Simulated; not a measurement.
SiH(NMeEt)3 (C₉H₂₅N₃Si), relaxed as a singlet with RKS PBE-D4/def2-SVP, starting from the GFN2-xTB geometry. Force threshold 0.03 eV/Å.

Start:

```xyz
38

Si   -0.006    0.081   -0.040
H    -0.276    1.291   -0.858
N    -0.818    0.200    1.473
C    -1.849   -0.712    1.893
C    -0.792    1.444    2.199
C    -1.961    2.377    1.877
H    -1.784   -0.873    2.974
H    -2.856   -0.345    1.664
H    -1.707   -1.662    1.387
H    -0.789    1.231    3.276
H     0.142    1.952    1.951
H    -1.841    3.321    2.402
H    -1.995    2.568    0.808
H    -2.906    1.933    2.182
N     1.682   -0.091    0.248
C     2.278    0.058    1.550
C     2.607    0.048   -0.849
C     3.117    1.475   -1.059
H     3.136   -0.615    1.644
H     2.624    1.080    1.741
H     1.543   -0.202    2.305
H     3.464   -0.618   -0.680
H     2.095   -0.278   -1.754
H     3.747    1.518   -1.944
H     2.276    2.150   -1.190
H     3.702    1.808   -0.206
N    -0.570   -1.326   -0.854
C     0.289   -2.391   -1.299
C    -1.871   -1.310   -1.474
C    -1.857   -0.867   -2.938
H    -0.227   -3.351   -1.200
H     0.594   -2.278   -2.347
H     1.182   -2.406   -0.681
H    -2.312   -2.314   -1.406
H    -2.499   -0.624   -0.904
H    -2.872   -0.817   -3.322
H    -1.398    0.115   -3.020
H    -1.292   -1.567   -3.549
```

Question: Estimate the energy that the relaxation releases and the steps that it takes.

Answer: 41.8 kJ/mol, in 13 steps; 2.3 min on 4 threads of Arm Neoverse N1 on a shared host. The force fell under the threshold at step 6, but the optimiser went on and released 0.015 eV more. No frequencies were taken in this run, so the end may be a saddle point.

Question: Does the start keep its bonding?

Answer: By distances, no bond broke or formed. The bond that changes most is Si1–N27, from 1.72 to 1.75 Å (atoms count from 1).

Question: Predict the relaxed structure.

Answer: 
```xyz
38

Si   -0.0432    0.2135   -0.1373
H    -0.3173    1.4416   -0.9725
N    -0.9133    0.3755    1.3700
C    -1.5954   -0.7211    2.0251
C    -0.9086    1.6512    2.0731
C    -2.2679    2.3622    2.1047
H    -1.1412   -0.9733    3.0157
H    -2.6761   -0.5124    2.2068
H    -1.5412   -1.6259    1.3878
H    -0.5378    1.5077    3.1199
H    -0.1611    2.3158    1.5841
H    -2.1991    3.3256    2.6504
H    -2.6232    2.5705    1.0738
H    -3.0415    1.7493    2.6125
N     1.6768    0.1003    0.1542
C     2.2599   -0.2242    1.4390
C     2.6064    0.3028   -0.9491
C     3.4204    1.6004   -0.8634
H     2.8467   -1.1760    1.4086
H     2.9470    0.5690    1.8182
H     1.4562   -0.3468    2.1918
H     3.3027   -0.5707   -1.0235
H     2.0254    0.2981   -1.8987
H     4.1046    1.6978   -1.7313
H     2.7477    2.4830   -0.8501
H     4.0436    1.6354    0.0542
N    -0.5970   -1.1900   -1.0194
C     0.1267   -2.4426   -1.0821
C    -1.8895   -1.1524   -1.6905
C    -1.8088   -1.1589   -3.2225
H    -0.4434   -3.2846   -0.6162
H     0.3690   -2.7528   -2.1261
H     1.0876   -2.3435   -0.5394
H    -2.5212   -2.0100   -1.3459
H    -2.4282   -0.2369   -1.3571
H    -2.8220   -1.1266   -3.6734
H    -1.2378   -0.2796   -3.5869
H    -1.3060   -2.0716   -3.6044
```
Bond lengths: 6 × C–N 1.45 to 1.46 Å; 3 × N–Si 1.75 Å; 3 × C–C 1.53 Å; 24 × C–H 1.11 to 1.12 Å; 1 × H–Si 1.51 Å.
